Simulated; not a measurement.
All-electron atom: U65+ in [Ar] 3d9.

Method: Dirac Kohn-Sham, BLYP, spin-unpolarised, spherical densities, finite nucleus; open shells fill j = l - 1/2 first; Fermi nuclear charge, rms radius 5.8571 fm; computed with a radial shooting solver on a logarithmic mesh with Libxc functionals.

Energy parts (hartree):
| part | energy |
|---|---|
| total | -24146.6758 |
| kinetic | 30194.8145 |
| electron-nucleus | -57510.3602 |
| Hartree | 3483.4808 |
| exchange-correlation | -314.6109 |

Orbitals (lengths in bohr, moments of r in powers of bohr):
orbital  occ.  eigenvalue (hartree)       <r^4>  <1/r>
1s1/2       2             -4410.276   1.961e-07  122.4
2s1/2       2             -949.8325  0.00002623  31.07
2p1/2       2             -923.3852  0.00001493  31.04
2p3/2       4             -781.7139  0.00002805  22.87
3s1/2       2             -346.0575   0.0008445  11.62
3p1/2       2             -334.4515   0.0007051  11.53
3p3/2       4             -299.8387    0.001080  9.365
3d3/2       4             -282.1375   0.0006568  9.236
3d5/2       5             -274.9256   0.0007416  8.799

The highest occupied level is 3d5/2 at -7481.1 eV. The density falls to 0.001 e/bohr^3 at r = 0.51 bohr.

Timing: the run behind this needed 0.06 s (wall time) on one thread (processor not recorded).
